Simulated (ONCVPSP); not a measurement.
**Logarithmic derivatives: rhodium, ONCV**

```json
{
  "Element": "rhodium (Rh)",
  "Generator": "ONCVPSP 4.0.1",
  "Type": "optimised norm-conserving Vanderbilt (ONCV)",
  "Functional": "PBEsol",
  "Relativity": "scalar-relativistic",
  "Frozen core": "[Ar] 3d10 4s2",
  "Valence charge": "15",
  "Reference configuration": "4p6 4d8 5s1",
  "Partial waves": "5s: rc 2.85 bohr, ncon 4, nbas 9, qcut 2.8 1/bohr, 2 projectors, debl 1.3 Ha; 4p: rc 1.20 bohr, ncon 4, nbas 9, qcut 5.6 1/bohr, 1 projector; 4d: rc 1.35 bohr, ncon 5, nbas 8, qcut 7.6 1/bohr, 2 projectors, debl 2.7 Ha",
  "Local potential": "polynomial inside 0.80 bohr (lpopt 5, dvloc0 -1 Ha)",
  "Core correction": "none"
}
```

The phase is arctan(r·R′/R) of the radial function R(r), unwrapped; energies in Ha, scanned from -3 to 5 Ha. A pole is an energy at which the radial function vanishes at the test radius. The pseudo phase is shifted by a multiple of π to meet the all-electron one at the reference energy, and phase errors are pseudo minus all-electron; the curves can meet again beyond the range given. Levels narrower than the energy grid can be missing from the lists of poles.

Question: For each channel, where are the poles, and over which energies does the pseudopotential scatter like the atom?

Answer:

```
channel  radius (bohr)  reference energy (Ha)  poles, all-electron  poles, pseudo  unbroken range about the reference energy with phases within 0.05 rad  phase error 1 Ha above the reference energy (rad)
      s           2.90                  -0.16           0.61, 4.13     0.61, 4.11                                                              below 0.9                                             -0.003
      p           1.22                  -1.85                 1.23           0.80                                                              below 1.3                                             -0.004
      d           1.37                  -0.22                 2.30           2.30                                                        the whole range                                             -0.000
```

Note: ghosts flagged at negative energy: s at -422.0 eV; GHOST(+) flagged for s at 23.9 eV. A true bound ghost makes a file unfit for plane-wave use.

Phases in the s channel:

| E (Ha) | all-electron | pseudo |
| --- | --- | --- |
| -2.98 | 1.406 | 1.394 |
| -2.76 | 1.387 | 1.384 |
| -2.54 | 1.375 | 1.373 |
| -2.32 | 1.361 | 1.360 |
| -2.10 | 1.345 | 1.344 |
| -1.88 | 1.325 | 1.324 |
| -1.66 | 1.299 | 1.298 |
| -1.44 | 1.263 | 1.262 |
| -1.22 | 1.213 | 1.212 |
| -1.00 | 1.132 | 1.131 |
| -0.78 | 0.983 | 0.981 |
| -0.56 | 0.636 | 0.634 |
| -0.34 | -0.236 | -0.237 |
| -0.12 | -1.017 | -1.017 |
| 0.10 | -1.319 | -1.319 |
| 0.32 | -1.460 | -1.461 |
| 0.54 | -1.547 | -1.548 |
| 0.76 | -1.614 | -1.615 |
| 0.98 | -1.676 | -1.675 |
| 1.20 | -1.747 | -1.746 |
| 1.42 | -1.847 | -1.846 |
| 1.64 | -2.034 | -2.029 |
| 1.86 | -2.528 | -2.503 |
| 2.08 | -3.635 | -3.591 |
| 2.30 | -4.211 | -4.193 |
| 2.52 | -4.414 | -4.405 |
| 2.74 | -4.512 | -4.506 |
| 2.96 | -4.571 | -4.567 |
| 3.18 | -4.611 | -4.609 |
| 3.40 | -4.642 | -4.640 |
| 3.62 | -4.666 | -4.666 |
| 3.84 | -4.688 | -4.688 |
| 4.06 | -4.707 | -4.708 |
| 4.28 | -4.725 | -4.728 |
| 4.50 | -4.743 | -4.749 |
| 4.72 | -4.762 | -4.772 |
| 4.94 | -4.784 | -4.800 |

Run time: the ONCVPSP run behind this took 3.6 s of wall time on one thread (processor not recorded).
